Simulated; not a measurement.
All-electron atom: Lr III in [Rn] 5f14 7s1. All-electron calculation, scalar-relativistic Kohn-Sham, PBE, spin-polarised, spherical densities, point nucleus; open shells are filled with parallel spins first (spin-orbit coupling, left out, can overturn this in heavy ions). Program: a radial shooting solver on a logarithmic mesh with Libxc functionals.

Normalised radial functions P(r) = r R(r), r in bohr:

```
   r/bohr * 5f up (the largest magnitude, 1.1, reaches the edge; | marks zero)
0.0007788                             *
0.0009066                             *
 0.001064                             *
 0.001249                             *
 0.001453                             *
 0.001706                             *
 0.001986                             *
  0.00233                             *
 0.002713                             *
 0.003183                             *
 0.003736                             *
 0.004349                             *
 0.005104                             *
 0.005942                             *
 0.006973                             *
 0.008182                             *
 0.009526                             *
  0.01118                             *
  0.01301                             *
  0.01527                             *
  0.01792                             *
  0.02086                             *
  0.02448                             *
   0.0285                             *
  0.03345                             *
  0.03894                             |*
  0.04569                             |*
  0.05362                             | *
  0.06243                             |  *
  0.07326                             |   *
  0.08528                             |    *
   0.1001                             |      *
   0.1174                             |         *
   0.1367                             |           *
   0.1604                             |             *
   0.1868                             |             *
   0.2192                             |             *
   0.2552                             |          *
   0.2995                             |      *
   0.3514                             *
   0.4091                     *       |
   0.4801             *               |
   0.5589       *                     |
   0.6559   *                         |
   0.7697  *                          |
    0.896   *                         |
    1.052      *                      |
    1.224          *                  |
    1.437              *              |
    1.686                  *          |
    1.962                     *       |
    2.303                        *    |
    2.681                          *  |
    3.146                           * |
    3.663                            *|
    4.298                             *
    5.044                             *
    5.872                             *
    6.891                             *
    8.022                             *
    9.414                             *
```

5f up: eigenvalue -28.238 eV, 1 radial node at r = 0.350 bohr, <r> = 0.988 bohr, 90 % of the charge inside 1.57 bohr.

The run behind this took 0.45 s (wall time) on one thread (processor not recorded).
